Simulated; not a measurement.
Gas-phase electronic energies from the program, PBE0-D4/def2-TZVP geometries. CBS: MP2 limit from def2 TZ/QZ plus the TZ coupled-cluster correction, frozen cores. Elements past krypton have def2 core potentials. For Sb outer-core shells are correlated without core-valence functions, which leaves a few kJ/mol of doubt a bond. One conformer a species, not always the lowest.

`[NH2][SbH][SiH3]` + `N=C[O][AlH2]` → `[AlH2][O]/C=N\[SiH3]` + `[NH2][SbH2]`  (cleavage of the Si–Sb bond)

```
               species  CCSD(T)/CBS(def2) energy (Eh)
    `[NH2][SbH][SiH3]`                     -587.39549
        `N=C[O][AlH2]`                     -412.36340
`[AlH2][O]/C=N\[SiH3]`                     -702.66019
         `[NH2][SbH2]`                     -297.10356
```

(1) Work out ΔE.

Largest T1 diagnostic among the species: 0.015.

Results:

(1) ΔE = (-702.66019) + (-297.10356) − (-587.39549) − (-412.36340) = -0.00486 Eh = -3.0 kcal/mol.

In def2-TZVPP, CCSD(T) changes the Hartree–Fock value by +3.5 kcal/mol (the triples alone add +0.4 kcal/mol) and MP2 changes it by +2.9 kcal/mol. From PBE to PBE0 (25 % exact exchange), in def2-TZVPP and without D4, ΔE moves by −1.0 kcal/mol.

Wall times of runs on species here (6 to 11 atoms): PBE0-D4/def2-TZVPP single point (4 runs), 1.1 to 6 s each; CCSD(T)/def2-TZVPP single point (4 runs), 15 s to 3.8 min each. They ran on 2 to 4 threads of various Arm Neoverse and Intel Xeon processors. The hosts were shared with other jobs. The program was a development build.
